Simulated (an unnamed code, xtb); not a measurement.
**C4H4Mg: which of two structures lies lower**

Structure a is `C1=[CH][Mg][CH]=C1`, a singlet and structure b is a singlet given by its coordinates. Both are isolated molecules in the gas phase, relaxed with PBE-D3(BJ)/def2-SVP.

a (Å):

```xyz
9

C     0.5421   -1.7030   -0.6068
C     1.1975   -0.6082   -1.0803
C    -1.8933   -0.9123   -0.7673
C    -0.9582   -1.8506   -0.4548
Mg   -0.5221    0.5061   -1.4134
H     1.1035   -2.6053   -0.2852
H     2.2961   -0.6174   -1.1451
H    -2.9600   -1.1346   -0.6129
H    -1.2597   -2.8378   -0.0459
```

b (Å):

```tsv
atom	x (Å)	y (Å)	z (Å)
C	1.1704	0.4209	0.3137
C	-0.0937	0.1916	0.7192
C	-0.9517	-0.9459	0.3068
C	-2.2295	-1.1174	0.7594
Mg	-1.8428	0.6366	1.8147
H	1.7461	1.2924	0.6663
H	1.6957	-0.2529	-0.3933
H	-0.4891	-1.6681	-0.4065
H	-2.8500	-1.9690	0.4411
```

Close contacts (Å): C1–C2 1.35, C2–C3 1.48, C2–Mg5 2.11, C3–C4 1.37, C3–Mg5 2.36, C4–Mg5 2.08, C1–H6 1.10, C1–H7 1.11, C3–H8 1.12, C4–H9 1.10.

Energies in hartree; the thermal terms are from PBE-D3(BJ)/def2-SVP harmonic frequencies (ideal gas, rigid rotor, one conformer each, 298.15 K, 1 atm) and include the zero-point energy:

|  | a | b |
| --- | --- | --- |
| E, CCSD(T)/def2-SVP | −353.738761 | −353.724362 |
| E, MP2/def2-SVP | −353.675597 | −353.660977 |
| E, MP2/def2-TZVPP | −354.194628 | −354.181270 |
| zero-point energy | 0.060714 | 0.059734 |
| H(298 K) − E | 0.066824 | 0.066054 |
| G(298 K) − E | 0.033341 | 0.031429 |

Problem. Correct the CCSD(T) difference for the basis set by the MP2 change, then work out ΔE, ΔE₀, ΔH and ΔG for a → b in kJ/mol (1 Eh = 2625.50 kJ/mol) and the equilibrium ratio [b]/[a].

Solution. 1. Differences b − a: CCSD(T) +0.014399, MP2 in the small set +0.014620, MP2 in the large set +0.013358 Eh.
2. ΔE = +0.014399 + (+0.013358 − (+0.014620)) = +0.013137 Eh = +34.49 kJ/mol.
3. ΔE₀ = ΔE + ΔZPE = +0.013137 + (−0.000980) Eh = +31.92 kJ/mol.
4. ΔH = ΔE + (−0.000770) Eh = +32.47 kJ/mol.
5. ΔG = ΔE + (−0.001912) Eh = +29.47 kJ/mol, so ΔS = (ΔH − ΔG)/T = +10.1 J/(mol K).
6. kT = 0.9442 mEh, so K = [b]/[a] = exp(−ΔG/kT) = exp(−11.89) ≈ 6.9 × 10^−6.

Structure a is favoured at this temperature. An error of 4 kJ/mol in ΔG would change K by a factor of 5. Mirror images and further conformers aren't counted.

Other levels gave ΔE = +10.2 (GFN2-xTB); +117.6 (HF/STO-3G, GFN2-xTB geometries); +31.2 (r2SCAN-D4/def2-SVP, GFN2-xTB geometries); +28.4 (PBE-D3(BJ)/def2-SVP); +54.4 (HF/def2-SVP); +38.4 (MP2/def2-SVP); +37.8 (CCSD(T)/def2-SVP) kJ/mol. The correlated steps freeze 5 core orbitals; the last core shell of Mg is correlated, in a basis made for valence electrons. Programs: unnamed code, xtb 6.7.1.

Wall time of the runs with 9 atoms in the input: unnamed code (12 runs), 0.93 s to 3.8 min each. They ran on one thread of Intel Xeon at 2.5 GHz (Skylake/Cascade Lake). Each time covers all that its run computed. The hosts were shared with other jobs. The unnamed code was a development build.
